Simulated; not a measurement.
Values are calculated unless marked as measured or tabulated.
Np LXXVII, 17 electrons, occupied as [Ne] 3s1 3p5 4f1 (not the ground configuration).

Code: a radial shooting solver on a logarithmic mesh with Libxc functionals. Model: Dirac Kohn-Sham, BLYP, spin-unpolarised, spherical densities, point nucleus; open shells fill j = l - 1/2 first.

Energy parts (Ry):
part                        energy
total                  -42705.4331
kinetic                 55412.4441
electron-nucleus      -101339.6240
Hartree                  3693.9553
exchange-correlation     -472.2084

Orbitals (lengths in bohr, moments of r in powers of bohr):
orbital  occ.  eigenvalue (Ry)  <1/r>      <r>
1s1/2       2        -9255.321  125.6  0.01341
2s1/2       2        -2133.028  32.10  0.05505
2p1/2       2        -2080.391  31.90  0.04450
2p3/2       4        -1777.496  23.31  0.05459
3s1/2       1        -844.3128  12.50   0.1360
3p1/2       2        -824.7785  12.38   0.1267
3p3/2       3        -743.3610  10.02   0.1420
4f5/2       1        -377.7212  5.084   0.2230
4f7/2       0        -374.8054  5.005   0.2258

The highest occupied level is 4f5/2 at -5139.2 eV. The density falls to 0.001 e/bohr^3 at r = 0.60 bohr.

The run behind this took 0.1 s on one thread of Arm Neoverse N1. The host was shared with other jobs.
